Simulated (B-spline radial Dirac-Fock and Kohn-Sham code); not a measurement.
## Subshell cross sections of Cm, photon energy 80 eV

System: atomic curium, [Rn] 5f7 6d1 7s2.

Input of the calculation (task.json; shells as n, l, electrons):

```json
{"items": [{
  "Z": 96,
  "q": 0,
  "cfg": [[1, 0, 2], [2, 0, 2], [2, 1, 6], [3, 0, 2], [3, 1, 6], [3, 2, 10], [4, 0, 2], [4, 1, 6], [4, 2, 10], [4, 3, 14], [5, 0, 2], [5, 1, 6], [5, 2, 10], [5, 3, 7], [6, 0, 2], [6, 1, 6], [6, 2, 1], [7, 0, 2]],
  "A": 247,
  "rrms": 5.8153,
  "do": ["binding", "quiet", "photo", "scan"],
  "hv": [21.22, 40.81, 60, 80, 100, 150, 200, 300, 400, 600, 800, 1000, 1253.6, 1486.9, 2000, 2984.4, 4000, 5414.7, 6000, 8047.8, 9251.7, 12000, 15000, 17479.3, 22162.9, 30000, 40000, 59318.2, 80000, 100000, 150000, 200000]
}]}
```

Command: `python xray_run.py task.json out`

Level of theory: the independent-particle Dirac-Slater model, thresholds from Dirac-Fock; an atomic code on a B-spline grid. The asymmetry parameter β is from the dipole term alone. Kinetic energies are from the vacuum level. Open shells are spread statistically over j, without multiplet splitting.

```
subshell  electrons  binding (eV)  kinetic (eV)  σ (kb)      β
   5f5/2          3         10.49         69.51    5840   0.38
   5f7/2          4          9.10         70.90    7540   0.39
      6s          2         63.86         16.14     178  -0.53
   6p1/2          2         39.50         40.50     841   1.82
   6p3/2          4         27.24         52.76     504   1.06
   6d3/2        0.4          4.52         75.48    40.8   1.58
   6d5/2        0.6          4.23         75.77    46.0   1.86
      7s          2          5.59         74.41    14.0  -0.59
```

Branching ratios of the spin-orbit partners (statistical value in brackets): 5f 1.29 (1.33), 6p 0.60 (2.00), 6d 1.13 (1.50).

At such low photon energies correlation between channels can change these cross sections by tens of per cent.
